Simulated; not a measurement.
Reaction (formal exchange of groups at a Ge–N bond): `O=C(S)[NH][GeH3]` + `N=CS` → `N=[C](S)[GeH3]` + `NC(=O)S`

Gas-phase electronic energies from the program, PBE0-D4/def2-TZVP geometries. CCSD(T)/CBS adds triple-zeta CCSD(T) − MP2 to the extrapolated MP2 energy (def2 sets, frozen cores). This one scheme is used for every species. DFT in def2-TZVPP. For Ge outer-core shells are correlated without core-valence functions, which leaves a few kJ/mol of doubt a bond. Scalar relativity is left out up to krypton. One conformer a species, not always the lowest.

CCSD(T)/CBS gives +0.43 eV.

Another level gave +0.41 eV. Which?
A. PBE0/def2-TZVPP
B. B2PLYP/def2-TZVPP
C. SCS-MP2/def2-TZVPP
D. PBE-D4/def2-TZVPP

A. PBE0 0.41, SCS-MP2/def2-TZVPP 0.50, PBE-D4 0.35, B2PLYP 0.46 eV.

Largest T1 diagnostic among the species: 0.015.

From PBE to PBE0 (25 % exact exchange), in def2-TZVPP and without D4, ΔE moves by +0.05 eV. In def2-TZVPP, CCSD(T) changes the Hartree–Fock value by −0.11 eV (the triples alone add −0.02 eV) and MP2 changes it by −0.10 eV.

CCSD(T)/CBS has its own doubt, a few kJ/mol and more with outer-core shells, so smaller differences from it don't rank the levels.

Wall times of runs on species here (6 to 10 atoms): PBE-D4/def2-TZVPP single point (4 runs), 1.2 to 3 s each; PBE0-D4/def2-TZVP vibrational analysis (2 runs), 62 s to 3.6 min each. They ran on 2 to 4 threads of various AMD EPYC and Arm Neoverse processors (where recorded). Some hosts were shared, and the program was a development build.
